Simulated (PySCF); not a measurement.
C₆H₁₀PSi₂ (charge -1).
Atom-mapped SMILES: `[CH2:1]=[CH:2][c:3]1[cH:4][c:5]([SiH3:6])[c:7]([SiH3:8])[p-:9]1`

Structure used (GFN2-xTB), in Å, numbered top down from 1:
```xyz
19
C6H10PSi2 angstrom
C      3.8096   -0.0111   -0.4316
C      2.8108    0.8436   -0.6722
C      1.4144    0.6318   -0.4233
C      0.8195   -0.5140    0.1008
C     -0.5666   -0.4332    0.2367
Si    -1.5895   -1.8170    0.9175
C     -1.0714    0.8160   -0.1927
Si    -2.8530    1.3193   -0.1984
P      0.2026    1.8739   -0.7672
H      3.6411   -0.9867   -0.0058
H      4.8370    0.2357   -0.6553
H      3.0530    1.8124   -1.1020
H      1.3816   -1.3957    0.3770
H     -0.7489   -2.9960    1.2064
H     -2.2742   -1.5065    2.1907
H     -2.6491   -2.2948    0.0056
H     -3.6565    0.6841   -1.2688
H     -3.5528    0.9776    1.0578
H     -3.0175    2.7699   -0.3829
```

Probes without a nucleus sit at each ring's centroid and 1 Å off its mean plane on both sides; NICS is minus the shielding there, NICSzz its component along the normal. Level: GIAO PBE0/pcSseg-1 (PySCF, non-relativistic, gas phase) on the GFN2-xTB geometry, one conformer.

Ring bond lengths (Å), with Mayer bond orders in brackets: C3–C4 1.393 (1.40), C4–C5 1.395 (1.41), C5–C7 1.414 (1.33), C7–P9 1.753 (1.27), P9–C3 1.769 (1.20).

Problem. What do the NICS probes read (ppm)?

Solution. 
```csv
ring,type,NICS(0),"NICS(1), two faces","NICS(1)zz, two faces",rms pucker (Å),"centre to ring atoms, mean (Å)"
C3–C4–C5–C7–P9,5-membered ring with P; formal bonds all aromatic,-9.3,-10.7 / -10.6,-26.4 / -26.2,0.00,1.31
```

Problem. What can be read from them?

Solution. 
- C3–C4–C5–C7–P9: mean NICS(1)zz -26.3 ppm, shielded.

Problem. How equal are the bonds by HOMA? HOMA = 1 − mean of α(R − Ropt)² over the ring bonds, with Krygowski's 1993 parameters (CC: Ropt 1.388 Å, α 257.7 Å⁻²; CP: Ropt 1.698 Å, α 118.91 Å⁻²).

Solution. 
- C3–C4–C5–C7–P9: HOMA 0.77; the largest term is that of P9–C3, α(R − Ropt)² = 0.60.

Problem. What are the shieldings of the ring atoms and their hydrogens in the same run (means over atoms taken as equivalent)?

Solution. 
| atoms | environment | σ isotropic (ppm) |
| --- | --- | --- |
| C3 | substituted aromatic carbon | 28.6 |
| C4 | aromatic CH carbon | 54.9 |
| C5 | substituted aromatic carbon | 64.9 |
| C7 | substituted aromatic carbon | 48.9 |
| P9 | phosphorus bonded to 2 C | 107.4 |
| H13 | aromatic hydrogen | 23.81 |

Cost: the PBE0/pcSseg-1 NMR shielding run behind this (19 atoms in its input) took 49 s (wall time) on one thread of Arm Neoverse V2, with a peak memory of 1.1 GiB. The host was shared, so the time is rough.
